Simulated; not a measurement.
Born–Oppenheimer molecular dynamics of BCl3H5NO (11 atoms, charge 0, multiplicity 1). It starts at the highest image of a converged band. Of that band: The profile has 2 maxima (images 1, 3) with wells between them (image 2): this band takes more than one step, which may be the mechanism or a detour left from its start path. A vibrational analysis at the climbing image gives one clearly imaginary mode, 1108i cm⁻¹: a first-order saddle point.

Computed with RHF/def2-SVP.

| Property | Result |
| --- | --- |
| ensemble | NVE (velocity Verlet) |
| time step | 0.5 fs |
| steps asked | 200 |
| starting velocities drawn for | 300 K |
| seed | 4983 |

First frame:

```xyz
11
Properties=species:S:1:pos:R:3
B 0.167 -1.299 -0.750
Cl 1.908 -1.133 -0.062
Cl 0.144 -2.238 -2.324
Cl -0.977 -1.975 0.547
H -0.271 0.761 -0.061
O -0.321 0.093 -1.028
H 0.753 1.144 1.444
N -0.196 1.271 1.126
H 0.044 0.446 -1.829
H -0.462 2.236 1.234
H -0.789 0.694 1.704
```

(1) What does the run give?

(2) What happens to the structure?

(3) How do temperature and energy run in time?

## Answers

(1) The run went to its last step.

```json
{"steps done": "200", "time covered": "100 fs", "mean temperature over the second half": "199 K", "spread of the potential energy over the second half": "2.4 meV per atom", "mean potential energy of the second half above the start": "10.8 meV per atom"}
```

The conserved energy stayed within 0.21 meV per atom of its start (net change 0.038 meV per atom), so the integration is sound. A run of 0.1 ps of so small a system gives no equilibrium averages. The orbitals stay closed-shell, which can raise the energy where a bond breaks towards radicals; this wasn't checked here.

(2) Between its relaxed ends the band would form Cl2–H7, H5–N8 and break B1–Cl2, H5–O6, H7–N8. These pairs go: Cl2–H7 2.96 → 3.77 Å, H5–N8 1.29 → 1.82 Å, B1–Cl2 1.88 → 1.85 Å, H5–O6 1.18 → 1.01 Å, H7–N8 1.01 → 1.02 Å. In the last frame they stand as before the step (other bonds may differ from the relaxed reactants and products). It ends as BCl3H2O + H3N. Pairs count as bonded within 1.25 times the sum of covalent radii (0.12 Å more for H–H). This is one draw of velocities; another would differ in detail.

(3) 
```
time (fs)  T (K)  potential energy less start (eV)  conserved less start (meV/atom)
        0    300                             0.000                             0.00
        5    200                             0.117                             0.09
       10    188                             0.132                             0.14
       15    187                             0.133                             0.13
       20    196                             0.122                             0.10
       25    189                             0.131                             0.12
       30    140                             0.188                             0.14
       35    201                             0.116                             0.04
       40    206                             0.110                             0.02
       45    167                             0.156                             0.10
       50    163                             0.161                             0.17
       55    180                             0.142                             0.15
       60    232                             0.080                             0.08
       65    229                             0.083                             0.05
       70    156                             0.169                             0.10
       75    195                             0.124                             0.12
       80    195                             0.123                             0.12
       85    180                             0.141                             0.14
       90    188                             0.132                             0.16
       95    187                             0.133                             0.14
      100    225                             0.088                             0.04
```

Run time: 5.8 min on 2 threads of AMD EPYC 7B13 (Zen 3) (shared host), peak memory 0.31 GiB.
